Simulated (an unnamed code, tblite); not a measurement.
Cost and result up the ladder for GeH3(NHEt) (C2H9GeN) (13 atoms). Charge 0, multiplicity 1. Geometry: r2SCAN-D4/def2-SVP.

```xyz
13

Ge    1.115    0.007   -1.864
H     2.643   -0.105   -1.951
H     0.428   -1.212   -2.498
H     0.649    1.279   -2.617
N     0.686   -0.006   -0.075
C    -0.705    0.126    0.332
C    -0.889   -0.246    1.797
H     1.298    0.584    0.488
H    -1.121    1.144    0.159
H    -1.310   -0.555   -0.296
H    -0.532   -1.272    1.981
H    -1.947   -0.178    2.096
H    -0.314    0.433    2.449
```

The unnamed code on 4 threads of Intel Xeon 6975P-C on a shared host; xTB runs through tblite. Times are rough, summed over both states, and most runs start from the orbitals of an earlier one. PBE0-D4/def2-TZVP serves as the yardstick here, not as an exact answer. The other state is a doublet.

The xTB rows come from tblite.

Raw xTB energies of ions are shifted by several eV.

```
                          level  functions  wall time  vertical IE (eV)  difference from PBE0-D4/def2-TZVP (eV)
                       GFN2-xTB         30          -             13.39                                    4.73
                       GFN1-xTB         39          -             14.30                                    5.64
               PBE-D4/def2-TZVP        195      2.6 s              8.55                                   -0.11
PBE0-D4/def2-TZVP (with forces)        195      4.3 s              8.66                                    0.00
            r2SCAN-D4/def2-TZVP        195      4.7 s              8.54                                   -0.12
```
